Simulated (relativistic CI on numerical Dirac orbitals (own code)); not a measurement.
**Calculated levels, Pa52+**

Calculated at this level of theory: Dirac-Coulomb-Breit CI, separate exchange-only KLI orbitals for each configuration, model QED, unscaled Slater integrals (own radial code, finite nucleus).

CI space (outside the closed core [Ar] 3d10): 4s2.4p6.4d3, 4s2.4p6.4d2.4f, 4s2.4p5.4d4, 4s.4p6.4d4, 4s.4p6.4d3.4f, 4s2.4p6.4d2.5s, 4s2.4p6.4d.4f.5s, 4s2.4p6.4d2.5p, 4s2.4p6.4d2.5d, 4s2.4p5.4d3.5s, 4s2.4p6.4d.4f2, 4s2.4p6.4f3, 4s.4p6.4d.4f3, 4s2.4p6.4f2.5s, 4s2.4p6.4f2.5p, 4s2.4p6.4d.5s2, 4s2.4p6.4f.5s2, 4s.4p6.4d.4f.5s2, 4s2.4p6.5s2.5p. Double excitations out of closed p, d and f shells are left out; levels of such configurations are missing from the list, as are those of other unlisted configurations, and high levels can miss mixing partners. These lack a partner that the ground configuration has and come out too high: 4s2.4p6.4d2.5d, 4s2.4p5.4d3.5s.

The lowest level is 4s2.4p6.4d3 2D_3/2, with 41 % of that term; Hund's rules for 4s2.4p6.4d3 give 4F with J = 3/2, of which the calculation keeps J, while another term leads.

| No. | Configuration | Term | J | E (cm⁻¹) | % | Landé g |
| --- | --- | --- | --- | --- | --- | --- |
| 1 | 4s2.4p6.4d3 | 2D | 3/2 | 0 | 41 | 0.745 |
| 2 | 4s2.4p6.4d3 | 4F | 5/2 | 410225 | 80 | 1.059 |
| 3 | 4s2.4p6.4d3 | 4P | 3/2 | 433906 | 38 | 1.161 |
| 4 | 4s2.4p6.4d3 | 4P | 1/2 | 457960 | 56 | 1.791 |
| 5 | 4s2.4p6.4d3 | 2G | 7/2 | 458636 | 50 | 1.034 |
| 6 | 4s2.4p6.4d3 | 2H | 9/2 | 459108 | 48 | 1.029 |
| 7 | 4s2.4p6.4d3 | 2D | 5/2 | 561237 | 49 | 1.216 |
| 8 | 4s2.4p6.4d3 | 4F | 7/2 | 858766 | 70 | 1.133 |
| 9 | 4s2.4p6.4d3 | 4F | 9/2 | 883304 | 49 | 1.131 |
| 10 | 4s2.4p6.4d3 | 4P | 3/2 | 898034 | 40 | 1.100 |
| 11 | 4s2.4p6.4d3 | 2P | 1/2 | 911847 | 56 | 1.532 |
| 12 | 4s2.4p6.4d3 | 4P | 5/2 | 914784 | 45 | 1.322 |
| 13 | 4s2.4p6.4d3 | 2H | 11/2 | 927124 | 100 | 1.083 |
| 14 | 4s2.4p6.4d3 | 2F | 5/2 | 958689 | 44 | 1.081 |
| 15 | 4s2.4p6.4d3 | 2F | 7/2 | 960501 | 76 | 1.080 |
| 16 | 4s2.4p6.4d3 | 2D | 3/2 | 1045491 | 83 | 0.861 |
| 17 | 4s2.4p6.4d3 | 2G | 9/2 | 1329953 | 48 | 1.171 |
| 18 | 4s2.4p6.4d3 | 2P | 3/2 | 1383687 | 44 | 1.161 |
| 19 | 4s2.4p6.4d3 | 2D | 5/2 | 1427147 | 58 | 1.172 |
| 20 | 4p5.4d4(3P) | 4P° | 3/2 | 1808588 | 20 | 1.416 |
| 21 | 4p5.4d4(3P) | 4D° | 5/2 | 2179675 | 27 | 1.478 |
| 22 | 4p5.4d4(5D) | 4P° | 1/2 | 2221218 | 27 | 1.741 |
| 23 | 4p5.4d4(3P) | 4D° | 7/2 | 2226769 | 23 | 1.248 |
| 24 | 4p5.4d4(3P) | 2D° | 3/2 | 2229695 | 26 | 1.290 |
| 25 | 4p5.4d4(3F) | 4F° | 9/2 | 2230351 | 28 | 1.197 |
| 26 | 4p5.4d4(3F) | 4G° | 11/2 | 2256864 | 31 | 1.146 |
| 27 | 4p5.4d4(1G) | 2G° | 7/2 | 2264444 | 22 | 1.088 |
| 28 | 4p5.4d4(3G) | 4F° | 5/2 | 2287987 | 23 | 1.040 |
| 29 | 4p5.4d4(3F) | 4D° | 3/2 | 2306346 | 22 | 1.405 |
| 30 | 4p5.4d4(3F) | 4D° | 5/2 | 2322700 | 23 | 1.221 |
| 31 | 4p5.4d4(3F) | 2G° | 9/2 | 2339920 | 31 | 1.122 |
| 32 | 4p5.4d4(3F) | 4F° | 7/2 | 2352783 | 24 | 1.138 |
| 33 | 4p5.4d4(1G) | 2F° | 5/2 | 2363351 | 26 | 0.865 |
| 34 | 4p5.4d4(1F) | 2D° | 3/2 | 2408044 | 27 | 0.813 |
| 35 | 4p5.4d4(5D) | 4D° | 1/2 | 2410515 | 27 | 0.756 |
| 36 | 4d2(3F).4f | 4H° | 7/2 | 2527046 | 45 | 0.820 |
| 37 | 4d2(3F).4f | 4I° | 9/2 | 2535405 | 56 | 0.818 |
| 38 | 4p5.4d4(5D) | 6D° | 7/2 | 2599983 | 29 | 1.321 |
| 39 | 4p5.4d4(5D) | 6D° | 9/2 | 2610765 | 29 | 1.255 |
| 40 | 4p5.4d4(5D) | 6D° | 3/2 | 2621183 | 22 | 1.509 |
| 41 | 4p5.4d4(5D) | 4P° | 1/2 | 2635357 | 32 | 1.457 |
| 42 | 4p5.4d4(3F) | 4D° | 5/2 | 2640421 | 17 | 1.244 |
| 43 | 4p5.4d4(3P) | 4D° | 7/2 | 2641159 | 26 | 1.187 |
| 44 | 4p5.4d4(3F) | 4G° | 11/2 | 2642284 | 30 | 1.184 |
| 45 | 4d2(1D).4f | 2P° | 1/2 | 2642934 | 28 | 0.813 |

Energies count from the lowest computed level; ° marks odd parity. Percentages are summed over parent terms; the parents shown are those of the largest component, closed shells are left out there.

The mean weight of the leading LS term, summed over parents, in these 45 levels is 40 %, and that of the leading jj configuration (from the same eigenvectors) 93 %, so jj coupling describes them better and the LS labels are nominal.

At this charge energies of transitions that change n are usually good to better than 1 %, and those within a shell (Δn = 0) to a few per cent.

LS names give the leading component of a level, which can be under half, so a name can repeat, a term be missing and a line seem to break the LS rules.

Run time: the run behind this took 1.4 s (wall time) on one thread of Arm Neoverse V2. The host was shared with other jobs.
